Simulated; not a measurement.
Results of a calculation; reference values are marked as such.
Dispersion coefficients C6 (hartree bohr^6) between ground-configuration atoms and ions, from the Casimir-Polder integral (3/pi) of alpha_A(iw) alpha_B(iw). Level of theory: scalar-relativistic Kohn-Sham, LDA (Slater exchange, VWN5 correlation), spin-polarised, spherical densities, finite nucleus; open shells are filled with parallel spins first (spin-orbit coupling, left out, can overturn this in heavy ions); Fermi nuclear charge, rms radius of each element as measured or else 0.836 A^(1/3) + 0.57 fm (a radial shooting solver on a logarithmic mesh with Libxc functionals). Response by self-consistent Sternheimer equations with the Hartree and adiabatic LDA kernel, the relativistic mass of each level held fixed and spin-orbit coupling left out. For heavy and open-shell atoms this level of theory can miss by tens of per cent.

C6      Rf+     He    Sc+   Eu3+    Eu
Rf+   458.9
He    27.00  1.864
Sc+   380.3  19.96  344.4
Eu3+  109.1  7.861  77.92  34.38
Eu    997.1  49.71  939.7  191.7  2613

Static polarisabilities (bohr^3): Rf+ ([Rn] 5f14 6d1 7s2) 43.94, He ([He]) 1.657, Sc+ ([Ar] 3d1 4s1) 52.71, Eu3+ ([Xe] 4f6) 6.058, Eu ([Xe] 4f7 6s2) 168.0. The combination rule 2 Ca Cb / ((alpha_b/alpha_a) Ca + (alpha_a/alpha_b) Cb) gives 377.3 for Rf+-Sc+, against 380.3 from the integral.

Timing: 5 timed runs behind this took 0.12 to 6.5 s of wall time each (median 1.6 s), on one thread (processor not recorded).
